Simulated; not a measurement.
The numbers below are computed, except where a source is named.
Kinetic energies: the exact non-interacting value of the Kohn-Sham orbitals and orbital-free approximations, in hartree. Species: Ga2+ [Ar] 3d10 4s1; Te4+ [Kr] 4d10 5s2; Cl2+ [Ne] 3s2 3p3; Bh14+ [Rn] 5f7. Level of theory: non-relativistic Kohn-Sham, exchange-only PBE, spin-polarised, spherical densities, point nucleus (a radial shooting solver on a logarithmic mesh with Libxc functionals). Every spin shell is full or empty, so the densities are truly spherical. Functionals are evaluated on that one density, not self-consistently.

| functional | Ga2+ | Te4+ | Cl2+ | Bh14+ |
|---|---|---|---|---|
| exact | 1922.20 | 6607.79 | 458.068 | 36665.1 |
| Thomas-Fermi | 1801.7 | 6261.8 | 425.20 | 35121 |
| von Weizsacker | 938.71 | 2713.3 | 274.22 | 11799 |
| TF + vW | 2740.5 | 8975.1 | 699.41 | 46920 |
| TF + vW/9 | 1906.0 | 6563.3 | 455.67 | 36432 |
| TF + vW/5 | 1989.5 | 6804.4 | 480.04 | 37480 |
| LC94 | 1920.7 | 6612.3 | 458.87 | 36677 |
| revAPBEK | 1926.9 | 6627.2 | 461.04 | 36725 |
| LKT | 2366.0 | 7858.3 | 595.84 | 41913 |
| DePristo-Kress | 1918.9 | 6601.2 | 458.44 | 36590 |

Timing: 4 timed runs behind this took 0.17 to 0.44 s of wall time each, on one thread (processor not recorded).
